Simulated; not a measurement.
`[AlH2][CH]1N[SiH2]1`, relaxed with RKS PBE-D4/def2-SVP in the Gaussian-basis code of the program from a rough embedded geometry. The force threshold is 0.03 eV/Å; the program also tests the step.

Charge 0, multiplicity 1.

Start:

```xyz
10

Al    0.436   -0.454   -1.714
C     0.607   -0.208    0.186
N    -0.449   -0.872    0.863
Si   -0.597    1.044    0.927
H     1.533    0.191   -2.761
H    -0.822   -1.234   -2.386
H     1.576   -0.252    0.736
H    -0.118   -1.078    1.855
H    -1.789    1.379    0.046
H    -0.377    1.484    2.249
```

(1) How much energy does the relaxation release, and in how many steps? (An estimate is asked.)

(2) Which bonds change most? (Best estimate.)

(3) Give the relaxed structure. (Best estimate.)

Answers

(1) Computed: 58.34 kJ/mol, in 9 steps, 1 of them rejected.

(2) The calculation gave: N3–Si4 from 1.923 to 1.766 Å; Si4–H10 from 1.410 to 1.496 Å; C2–N3 from 1.419 to 1.500 Å; Al1–H5 from 1.648 to 1.603 Å.

(3) The calculation gave: 
```xyz
10

Al    0.461   -0.437   -1.747
C     0.612   -0.399    0.184
N    -0.479   -0.913    1.074
Si   -0.689    0.827    0.855
H     1.639    0.252   -2.588
H    -0.894   -0.947   -2.430
H     1.596   -0.184    0.661
H    -0.138   -1.245    1.986
H    -1.912    1.256    0.115
H    -0.197    1.790    1.889
```
